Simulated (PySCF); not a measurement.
Ligands exchanged one at a time, B N(CH3)2-I. Isolated molecules, 0 K electronic values unless said otherwise. One relaxed conformer stands for each flexible species; it need not be the lowest. Strings in code marks are SMILES.

Level of theory: PBE-D3(BJ)/def2-TZVP // B3LYP-D3(BJ)/def2-SVP (PySCF). Excitations are Tamm–Dancoff values on a coarser integration grid. The basis has no diffuse functions, so Rydberg states are missing or too high.

```csv
species,S1 excitation (TDA) (eV),S1–T1 gap (TDA) (eV),S1 oscillator strength,HOMO (eV)
0 of 3 N(CH3)2 replaced by I,4.65,(withheld),0.003,-4.60
"1 of 3 N(CH3)2 replaced by I (`CN(C)B(I)N(C)C` (C–N–B–I torsion 150°, I–B–N–C torsion -24°))",(withheld),0.53,0.001,(withheld)
2 of 3 N(CH3)2 replaced by I (`CN(C)B(I)I` (C–N–B–I torsion 0°)),(withheld),0.12,0.000,-5.92
3 of 3 N(CH3)2 replaced by I (`IB(I)I`),3.08,0.14,0.000,-6.29
```

What belongs in the gaps?


- 0 of 3 N(CH3)2 replaced by I, S1–T1 gap (TDA) (eV): 0.06
- 1 of 3 N(CH3)2 replaced by I (`CN(C)B(I)N(C)C` (C–N–B–I torsion 150°, I–B–N–C torsion -24°)), S1 excitation (TDA) (eV): 5.12
- 1 of 3 N(CH3)2 replaced by I (`CN(C)B(I)N(C)C` (C–N–B–I torsion 150°, I–B–N–C torsion -24°)), HOMO (eV): -5.16
- 2 of 3 N(CH3)2 replaced by I (`CN(C)B(I)I` (C–N–B–I torsion 0°)), S1 excitation (TDA) (eV): 4.55
